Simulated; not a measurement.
Coupled-cluster diagnostics for Ti2C2.

Geometry of the singlet (PBE0-D4/def2-SVP):

```xyz
4

Ti    1.860   -0.906   -1.151
Ti    0.384   -0.187   -0.237
C    -0.827    0.444    1.253
C    -1.418    0.649    0.134
```

Correlated methods freeze 12 core orbitals; core or outer-core shells of Ti are correlated, in sets that lack core-valence functions. At PBE0-D4/def2-TZVP a quintet of charge 0 lies 2.56 eV below the restricted singlet, each at its own geometry. The structure comes from a short search, and lower isomers may exist.

(1) Estimate the CCSD(T) correlation energy, the shares of MP2 and (T), T1 and the reference's ⟨S²⟩ for: charge 0, singlet, own geometry in def2-TZVPP; and the rough time on 2 threads of Arm Neoverse V1 on a shared host.

## Answers

(1) 
| state | basis | correlation (eV) | MP2 share (%) | (T) share (%) | T1 | ⟨S²⟩ (pure) | wall time | remarks |
| --- | --- | --- | --- | --- | --- | --- | --- | --- |
| charge 0, singlet, own geometry | def2-TZVPP | -33.620 | 97.2 | 7.3 | 0.066 | 0.00 (0.00) | 5.7 min | large T1, restricted SCF unstable |
Customary marks for T1 are 0.02 (closed shells), 0.045 (open shells) and about 0.05 (3d metals). T1 exceeds 0.02 in 1 of 1 rows and 0.045 in 1; the higher it lies, the less the single-reference result can be trusted.
